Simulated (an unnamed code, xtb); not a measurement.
**A geometry optimisation of C2H8AlGa with r2SCAN-D4/def2-SVP**

The starting geometry of this gas-phase singlet has its atoms placed at random.

```yaml
atoms:
  - { symbol: C, position_ang: [-0.4347, -0.7023, 1.4331] }
  - { symbol: C, position_ang: [-1.0570, 1.5273, 0.4148] }
  - { symbol: Al, position_ang: [0.9514, 0.5878, -0.3536] }
  - { symbol: Ga, position_ang: [-0.8198, -0.4177, -2.2972] }
  - { symbol: H, position_ang: [1.5274, 0.5261, 1.3091] }
  - { symbol: H, position_ang: [-1.4453, -0.7855, 2.0027] }
  - { symbol: H, position_ang: [2.5073, 0.5995, 0.9271] }
  - { symbol: H, position_ang: [1.4656, -0.8548, -0.9462] }
  - { symbol: H, position_ang: [-0.5472, 1.4558, 1.3116] }
  - { symbol: H, position_ang: [2.1115, -0.0262, -0.5003] }
  - { symbol: H, position_ang: [0.2212, -0.6946, 0.1388] }
  - { symbol: H, position_ang: [-0.8599, -1.5367, 1.0324] }
```

Guess where an optimisation with r2SCAN-D4/def2-SVP ends from this start.

It loosens into C2H6AlGa + H2, which stay close as a complex. Distances that change by over a tenth: C1–H12 (1.02 → 1.12 Å), Al3–Ga4 (2.82 → 3.42 Å), Al3–H10 (1.32 → 1.59 Å). Contacts that open: Al3–H5 (1.76 → 2.29 Å), Al3–H11 (1.56 → 3.06 Å). Contacts that close: C1–C2 (2.53 → 1.54 Å), C1–H11 (1.45 → 1.10 Å), C2–Al3 (2.35 → 1.93 Å), C2–Ga4 (3.35 → 2.05 Å), H5–H7 (1.05 → 0.76 Å).

The energy falls by 15.09 eV over 26 steps:

```
step  E − E(last) (eV)
   1            15.093
   4             7.800
   7             2.360
   9             0.898
  12             0.432
  15             0.190
  18             0.071
  20             0.024
  23             0.001
  26             0.000
```

Final geometry (Å):

```yaml
atoms:
  - { symbol: C, position_ang: [-0.9193, -0.7992, 0.9871] }
  - { symbol: C, position_ang: [-0.3766, 0.3272, 0.0847] }
  - { symbol: Al, position_ang: [1.4369, 0.2909, -0.5660] }
  - { symbol: Ga, position_ang: [-1.9103, 0.2400, -1.2736] }
  - { symbol: H, position_ang: [2.1286, 0.6097, 1.5964] }
  - { symbol: H, position_ang: [-0.9183, -0.5256, 2.0556] }
  - { symbol: H, position_ang: [2.8498, 0.5098, 1.3621] }
  - { symbol: H, position_ang: [2.1748, -1.1097, -0.7707] }
  - { symbol: H, position_ang: [-0.6109, 1.3385, 0.4869] }
  - { symbol: H, position_ang: [2.0891, 1.6242, -1.1487] }
  - { symbol: H, position_ang: [-0.3403, -1.7316, 0.8807] }
  - { symbol: H, position_ang: [-1.9830, -1.0953, 0.7778] }
```

From the same start GFN2-xTB reaches the same bonding as this run.

From so rough a start the end depends on the optimiser's path, so another program may land elsewhere. The end wasn't checked by frequencies. Run with the unnamed code, 80 s on 2 threads of Intel(R) Xeon(R) Platinum 8375C CPU @ 2.90GHz (Ice Lake), with other jobs on the host.
